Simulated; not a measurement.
Ionisation ladder of protactinium, from Pa22+ to Pa43+. Each ion is in the ground configuration listed by NIST, and IE = E(next ion) - E(this ion). All-electron calculation, scalar-relativistic Kohn-Sham, LDA (Slater exchange, VWN5 correlation), spin-polarised, spherical densities, finite nucleus; open shells are filled with parallel spins first (spin-orbit coupling, left out, can overturn this in heavy ions); Fermi nuclear charge, rms radius 5.6995 fm. Program: a radial shooting solver on a logarithmic mesh with Libxc functionals.

| species | configuration | IE, Delta-SCF (eV) | -e(HOMO) (eV) | HOMO | <r> HOMO (bohr) | IE, NIST (eV) | kind | error (eV) |
|---|---|---|---|---|---|---|---|---|
| Pa22+ | [Xe] 4f14 5d1 | 542.66 | 528.80 | 5d up | 0.783 | 546 | theory | -3.3 |
| Pa23+ | [Xe] 4f14 | 692.13 | 677.05 | 5p | 0.707 | 690 | theory | +2.1 |
| Pa24+ | [Kr] 4d10 4f14 5s2 5p5 | 723.40 | 708.31 | 5p down | 0.702 | 720 | theory | +3.4 |
| Pa25+ | [Kr] 4d10 4f14 5s2 5p4 | 754.58 | 739.59 | 5p down | 0.696 | 760 | theory | -5.4 |
| Pa26+ | [Kr] 4d10 4f14 5s2 5p3 | 792.80 | 777.25 | 5p up | 0.691 | 790 | theory | +2.8 |
| Pa27+ | [Kr] 4d10 4f14 5s2 5p2 | 825.07 | 809.54 | 5p up | 0.686 | 880 | theory | -54.9 |
| Pa28+ | [Kr] 4d10 4f14 5s2 5p1 | 857.20 | 841.80 | 5p up | 0.681 | 920 | theory | -62.8 |
| Pa29+ | [Kr] 4d10 4f14 5s2 | 1007.0 | 990.40 | 5s | 0.626 | 1020 | theory | -13.0 |
| Pa30+ | [Kr] 4d10 4f14 5s1 | 1044.8 | 1028.1 | 5s up | 0.622 | 1060 | theory | -15.2 |
| Pa31+ | [Kr] 4d10 4f14 | 1226.2 | 1196.2 | 4f | 0.345 | 1150 | theory | +76.2 |
| Pa32+ | [Kr] 4d10 4f13 | 1287.7 | 1257.1 | 4f down | 0.342 | 1220 | theory | +67.7 |
| Pa33+ | [Kr] 4d10 4f12 | 1350.1 | 1319.1 | 4f down | 0.338 | 1300 | theory | +50.1 |
| Pa34+ | [Kr] 4d10 4f11 | 1413.6 | 1382.1 | 4f down | 0.334 | 1370 | theory | +43.6 |
| Pa35+ | [Kr] 4d10 4f10 | 1478.1 | 1446.1 | 4f down | 0.331 | 1450 | theory | +28.1 |
| Pa36+ | [Kr] 4d10 4f9 | 1543.5 | 1511.1 | 4f down | 0.327 | 1520 | theory | +23.5 |
| Pa37+ | [Kr] 4d10 4f8 | 1609.8 | 1577.0 | 4f down | 0.324 | 1600 | theory | +9.8 |
| Pa38+ | [Kr] 4d10 4f7 | 1693.1 | 1659.3 | 4f up | 0.320 | 1670 | theory | +23.1 |
| Pa39+ | [Kr] 4d10 4f6 | 1762.3 | 1728.1 | 4f up | 0.317 | 1760 | theory | +2.3 |
| Pa40+ | [Kr] 4d10 4f5 | 1832.5 | 1797.8 | 4f up | 0.314 | 1830 | theory | +2.5 |
| Pa41+ | [Kr] 4d10 4f4 | 1903.7 | 1868.6 | 4f up | 0.311 | 1910 | theory | -6.3 |
| Pa42+ | [Kr] 4d10 4f3 | 1975.7 | 1940.2 | 4f up | 0.308 | 1980 | theory | -4.3 |
| Pa43+ | [Kr] 4d10 4f2 | 2048.7 | 2012.8 | 4f up | 0.305 | 2060 | theory | -11.3 |

Reference values: NIST Atomic Spectra Database (exp. = measured, semi-emp. = semi-empirical, theory = theoretical value adopted there). The ionisation energy per charge of the ion left behind rises most, in proportion, at Pa23+ ([Xe] 4f14), from 23.594 to 28.839 eV. Open shells are spherical and high-spin; term and fine-structure splittings are not resolved. Spin-orbit splitting is averaged out at the scalar-relativistic level.

Cost: 23 timed runs behind this took 0.19 to 0.26 s of wall time each (median 0.21 s), on one thread (processor not recorded).
